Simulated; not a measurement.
**Molecular dynamics of CH₁₀OSi₂**

input.yaml

```yaml
crystal:
  periodic: [false, false, false]
  atoms:
    - { symbol: Si, position_ang: [-0.7367, -0.1635, 0.3839] }
    - { symbol: O, position_ang: [0.7304, -1.4091, -0.381] }
    - { symbol: H, position_ang: [-1.5802, -1.3632, 0.4623] }
    - { symbol: H, position_ang: [-1.8245, 0.855, 0.5426] }
    - { symbol: Si, position_ang: [0.9186, 0.4756, 1.8472] }
    - { symbol: H, position_ang: [0.2527, -0.5871, -1.2334] }
    - { symbol: C, position_ang: [-0.5214, 0.4861, -1.6814] }
    - { symbol: H, position_ang: [0.6392, -2.3426, -0.5673] }
    - { symbol: H, position_ang: [0.6153, 1.7646, 2.482] }
    - { symbol: H, position_ang: [2.2501, 0.6215, 1.2541] }
    - { symbol: H, position_ang: [1.0384, -0.4918, 2.9413] }
    - { symbol: H, position_ang: [-1.5038, 0.2591, -2.0819] }
    - { symbol: H, position_ang: [0.191, 0.3486, -2.5086] }
    - { symbol: H, position_ang: [-0.4691, 1.5468, -1.4598] }
magnetization:
  spin_polarized: true
basis:
  gaussian: { orbitals: "6-31G" }
hamiltonian:
  xc: b3lyp
md:
  timestep: 0.5
  n_steps: 150
  ensemble: nve
  temperature: 1000.0
  initial_velocities: maxwell_boltzmann
  seed: 570991
```

Command:

```bash
$ dft run input.yaml --threads 1 --pin off --max-ram 2048MiB --backend cpu --events-out ev --progress --plain --runs-dir out
```

It starts from a rough guess of a transition structure, not a stationary point.

Output, in part (one step line in 3, the closing report, with atoms numbered from 0):

```
md step     0: t =     0.00 fs  T =  1000.0 K  F+E_penalty+E_count = -18997.51055400 eV  E_kin = 1.551120 eV  conserved = -18995.95943402 eV  (26 SCF iters)
md step     3: t =     1.50 fs  T =   928.7 K  F+E_penalty+E_count = -18997.39627039 eV  E_kin = 1.440528 eV  conserved = -18995.95574236 eV  (29 SCF iters)
md step     6: t =     3.00 fs  T =   857.1 K  F+E_penalty+E_count = -18997.28562087 eV  E_kin = 1.329525 eV  conserved = -18995.95609607 eV  (30 SCF iters)
md step     9: t =     4.50 fs  T =   838.7 K  F+E_penalty+E_count = -18997.25515066 eV  E_kin = 1.300910 eV  conserved = -18995.95424085 eV  (30 SCF iters)
md step    12: t =     6.00 fs  T =   971.5 K  F+E_penalty+E_count = -18997.46531417 eV  E_kin = 1.506927 eV  conserved = -18995.95838743 eV  (30 SCF iters)
md step    15: t =     7.50 fs  T =  1057.4 K  F+E_penalty+E_count = -18997.59571811 eV  E_kin = 1.640218 eV  conserved = -18995.95550010 eV  (28 SCF iters)
md step    18: t =     9.00 fs  T =  1371.8 K  F+E_penalty+E_count = -18998.09179554 eV  E_kin = 2.127806 eV  conserved = -18995.96398947 eV  (29 SCF iters)
md step    21: t =    10.50 fs  T =  1515.2 K  F+E_penalty+E_count = -18998.31153086 eV  E_kin = 2.350293 eV  conserved = -18995.96123803 eV  (28 SCF iters)
md step    24: t =    12.00 fs  T =  1336.6 K  F+E_penalty+E_count = -18998.03172182 eV  E_kin = 2.073205 eV  conserved = -18995.95851716 eV  (28 SCF iters)
md step    27: t =    13.50 fs  T =  1141.4 K  F+E_penalty+E_count = -18997.72366659 eV  E_kin = 1.770438 eV  conserved = -18995.95322865 eV  (28 SCF iters)
md step    30: t =    15.00 fs  T =  1295.9 K  F+E_penalty+E_count = -18997.96491313 eV  E_kin = 2.010076 eV  conserved = -18995.95483683 eV  (27 SCF iters)
md step    33: t =    16.50 fs  T =  1637.1 K  F+E_penalty+E_count = -18998.50476190 eV  E_kin = 2.539354 eV  conserved = -18995.96540839 eV  (27 SCF iters)
md step    36: t =    18.00 fs  T =  1613.2 K  F+E_penalty+E_count = -18998.45410131 eV  E_kin = 2.502321 eV  conserved = -18995.95178059 eV  (27 SCF iters)
md step    39: t =    19.50 fs  T =  1906.0 K  F+E_penalty+E_count = -18998.92147393 eV  E_kin = 2.956453 eV  conserved = -18995.96502077 eV  (29 SCF iters)
md step    42: t =    21.00 fs  T =  1914.8 K  F+E_penalty+E_count = -18998.93172137 eV  E_kin = 2.970057 eV  conserved = -18995.96166404 eV  (28 SCF iters)
md step    45: t =    22.50 fs  T =  1586.9 K  F+E_penalty+E_count = -18998.41634911 eV  E_kin = 2.461469 eV  conserved = -18995.95488017 eV  (31 SCF iters)
md step    48: t =    24.00 fs  T =  1484.8 K  F+E_penalty+E_count = -18998.25599997 eV  E_kin = 2.303143 eV  conserved = -18995.95285724 eV  (30 SCF iters)
md step    51: t =    25.50 fs  T =  1757.8 K  F+E_penalty+E_count = -18998.68759240 eV  E_kin = 2.726626 eV  conserved = -18995.96096601 eV  (25 SCF iters)
md step    54: t =    27.00 fs  T =  1861.8 K  F+E_penalty+E_count = -18998.84685194 eV  E_kin = 2.887884 eV  conserved = -18995.95896806 eV  (27 SCF iters)
md step    57: t =    28.50 fs  T =  1907.2 K  F+E_penalty+E_count = -18998.91985067 eV  E_kin = 2.958236 eV  conserved = -18995.96161504 eV  (28 SCF iters)
md step    60: t =    30.00 fs  T =  1909.6 K  F+E_penalty+E_count = -18998.92300550 eV  E_kin = 2.962011 eV  conserved = -18995.96099419 eV  (30 SCF iters)
md step    63: t =    31.50 fs  T =  1739.3 K  F+E_penalty+E_count = -18998.65595472 eV  E_kin = 2.697922 eV  conserved = -18995.95803294 eV  (30 SCF iters)
md step    66: t =    33.00 fs  T =  1577.4 K  F+E_penalty+E_count = -18998.40168763 eV  E_kin = 2.446784 eV  conserved = -18995.95490347 eV  (31 SCF iters)
md step    69: t =    34.50 fs  T =  1657.7 K  F+E_penalty+E_count = -18998.52879645 eV  E_kin = 2.571347 eV  conserved = -18995.95744939 eV  (32 SCF iters)
md step    72: t =    36.00 fs  T =  1744.7 K  F+E_penalty+E_count = -18998.67075122 eV  E_kin = 2.706291 eV  conserved = -18995.96445990 eV  (31 SCF iters)
md step    75: t =    37.50 fs  T =  1550.3 K  F+E_penalty+E_count = -18998.35712820 eV  E_kin = 2.404763 eV  conserved = -18995.95236475 eV  (30 SCF iters)
md step    78: t =    39.00 fs  T =  1721.8 K  F+E_penalty+E_count = -18998.63172188 eV  E_kin = 2.670693 eV  conserved = -18995.96102876 eV  (29 SCF iters)
md step    81: t =    40.50 fs  T =  1802.1 K  F+E_penalty+E_count = -18998.75747823 eV  E_kin = 2.795227 eV  conserved = -18995.96225147 eV  (30 SCF iters)
md step    84: t =    42.00 fs  T =  1604.2 K  F+E_penalty+E_count = -18998.44436411 eV  E_kin = 2.488381 eV  conserved = -18995.95598267 eV  (30 SCF iters)
md step    87: t =    43.50 fs  T =  1538.4 K  F+E_penalty+E_count = -18998.34216186 eV  E_kin = 2.386255 eV  conserved = -18995.95590685 eV  (31 SCF iters)
md step    90: t =    45.00 fs  T =  1633.9 K  F+E_penalty+E_count = -18998.49644834 eV  E_kin = 2.534452 eV  conserved = -18995.96199595 eV  (30 SCF iters)
md step    93: t =    46.50 fs  T =  1563.0 K  F+E_penalty+E_count = -18998.38370386 eV  E_kin = 2.424383 eV  conserved = -18995.95932094 eV  (30 SCF iters)
md step    96: t =    48.00 fs  T =  1522.8 K  F+E_penalty+E_count = -18998.31655354 eV  E_kin = 2.362111 eV  conserved = -18995.95444215 eV  (27 SCF iters)
md step    99: t =    49.50 fs  T =  1833.5 K  F+E_penalty+E_count = -18998.81361619 eV  E_kin = 2.844037 eV  conserved = -18995.96957965 eV  (28 SCF iters)
md step   102: t =    51.00 fs  T =  1683.1 K  F+E_penalty+E_count = -18998.56883382 eV  E_kin = 2.610629 eV  conserved = -18995.95820529 eV  (31 SCF iters)
md step   105: t =    52.50 fs  T =  1447.4 K  F+E_penalty+E_count = -18998.19893154 eV  E_kin = 2.245068 eV  conserved = -18995.95386368 eV  (32 SCF iters)
md step   108: t =    54.00 fs  T =  1527.9 K  F+E_penalty+E_count = -18998.32731434 eV  E_kin = 2.369914 eV  conserved = -18995.95740003 eV  (30 SCF iters)
md step   111: t =    55.50 fs  T =  1657.8 K  F+E_penalty+E_count = -18998.53396477 eV  E_kin = 2.571436 eV  conserved = -18995.96252834 eV  (28 SCF iters)
md step   114: t =    57.00 fs  T =  1511.5 K  F+E_penalty+E_count = -18998.30218333 eV  E_kin = 2.344446 eV  conserved = -18995.95773734 eV  (29 SCF iters)
md step   117: t =    58.50 fs  T =  1621.9 K  F+E_penalty+E_count = -18998.47579688 eV  E_kin = 2.515832 eV  conserved = -18995.95996453 eV  (29 SCF iters)
md step   120: t =    60.00 fs  T =  1751.4 K  F+E_penalty+E_count = -18998.68191185 eV  E_kin = 2.716656 eV  conserved = -18995.96525609 eV  (29 SCF iters)
md step   123: t =    61.50 fs  T =  1391.9 K  F+E_penalty+E_count = -18998.11302332 eV  E_kin = 2.159010 eV  conserved = -18995.95401314 eV  (31 SCF iters)
md step   126: t =    63.00 fs  T =  1324.0 K  F+E_penalty+E_count = -18998.00704214 eV  E_kin = 2.053610 eV  conserved = -18995.95343172 eV  (31 SCF iters)
md step   129: t =    64.50 fs  T =  1632.5 K  F+E_penalty+E_count = -18998.49152788 eV  E_kin = 2.532191 eV  conserved = -18995.95933645 eV  (29 SCF iters)
md step   132: t =    66.00 fs  T =  1858.7 K  F+E_penalty+E_count = -18998.85289790 eV  E_kin = 2.883117 eV  conserved = -18995.96978057 eV  (29 SCF iters)
md step   135: t =    67.50 fs  T =  1508.1 K  F+E_penalty+E_count = -18998.28519476 eV  E_kin = 2.339267 eV  conserved = -18995.94592762 eV  (31 SCF iters)
md step   138: t =    69.00 fs  T =  1742.7 K  F+E_penalty+E_count = -18998.67512068 eV  E_kin = 2.703112 eV  conserved = -18995.97200913 eV  (30 SCF iters)
md step   141: t =    70.50 fs  T =  1564.7 K  F+E_penalty+E_count = -18998.38272348 eV  E_kin = 2.427034 eV  conserved = -18995.95568944 eV  (30 SCF iters)
md step   144: t =    72.00 fs  T =  1456.6 K  F+E_penalty+E_count = -18998.21230349 eV  E_kin = 2.259302 eV  conserved = -18995.95300187 eV  (32 SCF iters)
md step   147: t =    73.50 fs  T =  1737.1 K  F+E_penalty+E_count = -18998.65079784 eV  E_kin = 2.694455 eV  conserved = -18995.95634288 eV  (32 SCF iters)
md step   150: t =    75.00 fs  T =  2081.2 K  F+E_penalty+E_count = -18999.19512958 eV  E_kin = 3.228249 eV  conserved = -18995.96688069 eV  (29 SCF iters)
Total energy: -18999.19539725 eV, -698.2075527319 hartree
Atom 0 at    -1.091400     0.424246     0.506371 Å, force    -1.446549     0.290776    -0.160040 eV/Å
Atom 1 at     2.106039    -2.696836    -1.121981 Å, force    -1.205076     1.841329    -0.741806 eV/Å
Atom 2 at    -1.464162    -1.028762     0.669735 Å, force     0.020121    -0.002324     0.267879 eV/Å
Atom 3 at    -2.240699     1.283948     1.071137 Å, force     0.386794    -0.389239    -0.029083 eV/Å
Atom 4 at     0.763503     0.575138     1.963938 Å, force     0.163605    -0.939436    -0.524480 eV/Å
Atom 5 at     1.938918    -2.518659    -0.180951 Å, force     0.266061    -0.422352     0.717804 eV/Å
Atom 6 at    -1.179142     0.683540    -1.403774 Å, force     0.277436     1.854720     0.945722 eV/Å
Atom 7 at     1.602888    -1.909570    -1.536017 Å, force     0.926537    -1.385992     0.050848 eV/Å
Atom 8 at     1.484565     1.707735     2.519719 Å, force     0.131394     1.060476     0.012364 eV/Å
Atom 9 at     1.838512    -0.262295     1.319346 Å, force     0.062554    -0.141758     0.030627 eV/Å
Atom 10 at     0.279026    -0.169528     3.155265 Å, force    -0.132935    -0.251976     0.230208 eV/Å
Atom 11 at    -1.277384     1.738749    -1.643742 Å, force     0.481664     0.698508     0.273866 eV/Å
Atom 12 at    -2.056519     0.346829    -1.890932 Å, force    -0.995586    -1.459647    -0.151083 eV/Å
Atom 13 at    -0.288774     0.359602    -1.864350 Å, force     1.063980    -0.753084    -0.922828 eV/Å
Dipole moment:    -0.284910     0.562510     0.067302 e Å
```

All steps were run. The conserved energy stayed within 0.96 meV per atom of its start (net change -0.53 meV per atom), so the integration is sound. The system heated up, since it started high on the potential surface and ran downhill. A run of 0.075 ps of so small a system gives no equilibrium averages. The orbitals stay closed-shell, which can raise the energy where a bond breaks towards radicals; this wasn't checked here. Limits of this set-up: no polarisation functions.

The step under study would form Si1–C7, O2–H6 and break Si1–O2, H6–C7. These pairs go: Si1–C7 2.18 → 1.93 Å, O2–H6 1.28 → 0.97 Å, Si1–O2 2.07 → 4.76 Å, H6–C7 1.40 → 4.63 Å. In the last frame they stand as after the step (other bonds may differ from the relaxed reactants and products). It ends as CH8Si2 + H2O. Pairs count as bonded within 1.25 times the sum of covalent radii (0.12 Å more for H–H).

Last frame:

```xyz
14
Properties=species:S:1:pos:R:3
Si -1.091 0.424 0.506
O 2.106 -2.697 -1.122
H -1.464 -1.029 0.670
H -2.241 1.284 1.071
Si 0.763 0.575 1.964
H 1.939 -2.519 -0.181
C -1.179 0.683 -1.404
H 1.603 -1.910 -1.536
H 1.485 1.708 2.520
H 1.839 -0.262 1.319
H 0.279 -0.170 3.155
H -1.277 1.739 -1.644
H -2.057 0.347 -1.891
H -0.289 0.360 -1.864
```

The run took 12 min on 1 thread of Intel(R) Xeon(R) Platinum 8488C (Sapphire Rapids) (shared host), peak memory 0.24 GiB.
